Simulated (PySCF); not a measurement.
## Computed structure and properties of OsO2Cl2

System: OsO2Cl2 (singlet); start: displaced along the imaginary mode (C2). Method: PySCF 2.14.0, RKS TPSS, Os def2-SVP with ECP60, O def2-SVP, Cl def2-SVP; non-relativistic Hamiltonian with scalar-relativistic core potentials where named; density fitting; no spin-orbit coupling.

Input of the relaxation:

```python
mol = gto.M(atom='''
Os     0.21761     0.21761    -0.00000
O      1.91195    -0.00335     0.25000
O     -0.00335     1.91195    -0.25000
Cl    -2.11448     0.04688     0.10133
Cl     0.04688    -2.11448    -0.10133''',
    basis={'Os': 'def2-SVP', 'O': 'def2-SVP', 'Cl': 'def2-SVP'},
    ecp={'Os': 'def2-SVP'},
    charge=0, spin=0)
mf = dft.RKS(mol, xc='TPSS')
mf.grids.atom_grid = (50, 194)
mf = mf.density_fit()  # fitting sets: Os def2-universal-JKFIT, O def2-universal-JKFIT, Cl def2-universal-JKFIT
mf.conv_tol = 1e-08; mf.max_cycle = 55
mf.kernel(dm0)  # dm0: converged density of the start geometry
# quasi-Newton relaxation in Cartesian coordinates to a largest gradient under 0.00045 Eh/bohr, steps kept in the point group
```

Run from Python with OMP_NUM_THREADS=2; the lines above give its settings. Where DIIS fails, smearing, a level shift and second-order steps follow.
It took 47 s on 2 threads of Arm Neoverse V2 (shared host), from the converged density of the start.

Course of the relaxation:

```
step  energy above end (eV)  largest force component within the symmetry (eV/Å)
   0                 1.1441                                               0.979
   1                 1.0281                                               0.347
   2                 0.7338                                               0.423
   3                 0.5656                                               1.619
   4                 0.4046                                               1.593
   5                 0.2399                                               1.452
   6                 0.1038                                               0.734
   7                 0.0208                                               0.277
   8                 0.0122                                               0.360
   9                 0.0069                                               0.280
  10                 0.0018                                               0.145
  11                 0.0000                                               0.017
  12                 0.0000                                               0.012
```

Relaxed geometry (C2v):

```xyz
5

Os    0.2625    0.2625    0.0000
O     1.4708    0.1520    1.2018
O     0.1520    1.4708   -1.2018
Cl   -1.7891   -0.0375    0.9517
Cl   -0.0375   -1.7891   -0.9517
```

```json
{"contact": "Os1–O2 (O)", "Å": "1.708"}
{"contact": "Os1–O3 (O)", "Å": "1.708"}
{"contact": "Os1–Cl4 (Cl)", "Å": "2.281"}
{"contact": "Os1–Cl5 (Cl)", "Å": "2.281"}
```

On the finer grid (75, 302):

```yaml
HOMO: -6.53 eV
LUMO: -5.27 eV
Dipole_about_the_centre_of_mass: 0.36 D
Set_of_Mulliken_populations_of_Os1_outside_the_core_potential: s 2.56, p 6.41, d 6.04, f 0.12
D3_BJ_dispersion_energy_not_in_the_energies: -0.225 eV
```

```tsv
atom	Mulliken (e)	Löwdin (e)	spin (e)
Os1	0.87	-0.17	0.00
O2	-0.28	-0.05	0.00
O3	-0.28	-0.05	0.00
Cl4	-0.16	0.14	0.00
Cl5	-0.16	0.14	0.00
```

No frequency check is given for this geometry.

Rigid scan of O along the line from its metal:

| distance to O2 (Å) | energy (eV) |
| --- | --- |
| 1.41 | 4.111 |
| 1.51 | 1.490 |
| 1.61 | 0.307 |
| 1.71 | 0.000 |
| 1.81 | 0.213 |
| 1.91 | 0.719 |
| 2.01 | 1.375 |
| 2.16 | 2.453 |

Taking off one Cl (charge -1, singlet; the rest: singlet) in vacuum, both parts rigid, costs 10.45 eV; the small basis without counterpoise inflates it. Most of it is the attraction of opposite charges; other ways to part are cheaper, and one spin state was tried for the rest.

Rigid scan of Cl along the line from its metal:

```json
{"distance to Cl4 (Å)": "1.98", "energy (eV)": "1.187"}
{"distance to Cl4 (Å)": "2.08", "energy (eV)": "0.447"}
{"distance to Cl4 (Å)": "2.18", "energy (eV)": "0.096"}
{"distance to Cl4 (Å)": "2.28", "energy (eV)": "0.000"}
{"distance to Cl4 (Å)": "2.38", "energy (eV)": "0.070"}
{"distance to Cl4 (Å)": "2.48", "energy (eV)": "0.244"}
{"distance to Cl4 (Å)": "2.68", "energy (eV)": "0.742"}
{"distance to Cl4 (Å)": "2.98", "energy (eV)": "1.543"}
{"distance to Cl4 (Å)": "3.38", "energy (eV)": "2.380"}
```

One start shape was tried, so this needn't be the lowest isomer.
